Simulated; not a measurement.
Values are calculated unless marked as measured or tabulated.
Ds, configuration [Rn] 5f14 6d7 7s1 7d2 (a chosen configuration; the ground configuration is not known). Code: a radial shooting solver on a logarithmic mesh with Libxc functionals. Model: non-relativistic Kohn-Sham, SCAN, spin-unpolarised, spherical densities, point nucleus; meta-GGA in the generalised Kohn-Sham scheme; relativity is left out, which matters for an element this heavy. Some entries of the table are withheld. Estimate them.

orbital  occ.  eigenvalue (hartree)  <1/r> (bohr^-1)  <r> (bohr)
1s          2             -5355.146            109.4     0.01373
2s          2             -964.5879            26.17     0.05707
2p          6             -938.6006            26.21     0.04804
3s          2             -258.9887            10.48      0.1401
3p          6             -245.6660            10.44      0.1324
3d         10             -220.7956            10.40      0.1140
4s          2             -72.80584            4.923      0.2896
4p          6             -66.23452            4.849      0.2868
4d         10             -53.93568            4.719         (1)
4f         14             -36.73826            4.536      0.2571
5s          2             -17.83391            2.408      0.5695
5p          6             -14.97270            2.324      0.5840
5d         10              -9.80580            2.147      0.6191
5f         14              -3.29127            1.800      0.7176
6s          2              -3.07276            1.071       1.212
6p          6              -2.15702           0.9783       1.318
6d          7              -0.74135           0.7531       1.698
7s          1              -0.38861           0.4108         (2)
7d          2                   (3)           0.1723       7.091

Answer. 
(1) 4d <r> (bohr): 0.2784
(2) 7s <r> (bohr): 3.043
(3) 7d eigenvalue (hartree): -0.04071

Time and hardware: the run behind this took 0.18 s of wall time on one thread (processor not recorded).
